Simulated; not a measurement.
Reactions of `OP[SiH2][SiH3]`.

Isolated molecules relaxed with PBE0-D4/def2-TZVP; ΔE leaves out vibrations. CCSD(T)/CBS is the MP2 limit (def2-TZVPP, def2-QZVPP) plus CCSD(T) − MP2 in def2-TZVPP, frozen cores. This one scheme is used for every species. DFT in def2-TZVPP. For Ga, Se outer-core shells are correlated without core-valence functions, which leaves a few kJ/mol of doubt a bond. Scalar relativity is left out up to krypton. Each species was taken in one conformer, which may not be the lowest. Close contacts that the SMILES don't draw, and that count in the energies: Ga···O 2.19 Å in `OP[SiH2][GaH2]`.

| reaction | HF/CBS(def2) (eV) | ωB97X-V (eV) | PBE0-D4 (eV) | MP2/CBS(def2) (eV) |
| --- | --- | --- | --- | --- |
| `OP[SiH2][SiH3]` + `O[SiH](O)[SiH3]` → `O[SiH]([SiH3])O[SiH3]` + `OP[SiH3]` | -1.30 | -0.96 | -0.80 | -1.04 |
| `OP[SiH2][SiH3]` + `OBS` → `[SiH3]OBS` + `OP[SiH3]` | -1.10 | -0.78 | -0.61 | -0.87 |
| `OP[SiH2][SiH3]` + `[GaH2][N]1BC1` → `OP[SiH2][GaH2]` + `[SiH3]N1BC1` | -0.42 | -0.49 | -0.48 | -0.53 |
| `OP[SiH2][SiH3]` + `OC1=CCO1` → `O[SiH2]PO` + `[SiH3]C1=CCO1` | -1.28 | -1.13 | -0.96 | -1.38 |
| `OP[SiH2][SiH3]` + `[SiH3][SeH]` → `OP[SiH2][SeH]` + `[SiH3][SiH3]` | -0.01 | -0.02 | -0.02 | -0.02 |
| `OP[SiH2][SiH3]` + `CC[SiH2][SeH]` → `OP[SiH2][SeH]` + `CC[SiH2][SiH3]` | 0.08 | 0.08 | 0.07 | 0.09 |
| `OP[SiH2][SiH3]` + `C=C[SiH](C)O` → `C=C[SiH](C)O[SiH3]` + `OP[SiH3]` | -1.39 | -1.04 | -0.87 | -1.12 |
| `OP[SiH2][SiH3]` + `[BH2][AlH][OH]` → `[BH2][AlH][O][SiH3]` + `OP[SiH3]` | -1.43 | -1.04 | -0.86 | -1.10 |
| `OP[SiH2][SiH3]` + `O[SiH2]SS` → `O[SiH2]S[SiH2][SiH3]` + `OPS` | -1.31 | -1.26 | -1.25 | -1.40 |
| `OP[SiH2][SiH3]` + NH₃ → `N[SiH3]` + `OP[SiH3]` | -0.62 | -0.37 | -0.22 | -0.42 |

Give the CCSD(T)/CBS values in the same order. (Estimate.)

Computed: -0.98, -0.80, -0.52, -1.27, -0.02, 0.09, -1.06, -1.04, -1.30, -0.35 eV.

Largest T1 diagnostic: 0.014, for `OP[SiH2][GaH2]`.

Wall times of runs on species here (4 to 16 atoms): PBE0-D4/def2-TZVPP single point (26 runs), 0.46 to 10 s each on 2 to 4 threads, plus one NVIDIA H100 GPU for one of the runs; PBE0-D4/def2-TZVP vibrational analysis (22 runs), 7.5 s to 7.6 min each on 2 to 4 threads, plus one NVIDIA H100 GPU for 4 of the runs. They ran on various AMD EPYC, Arm Neoverse and Intel Xeon processors (where recorded). Some hosts and some GPUs were shared, so the times are rough. The program was a development build.
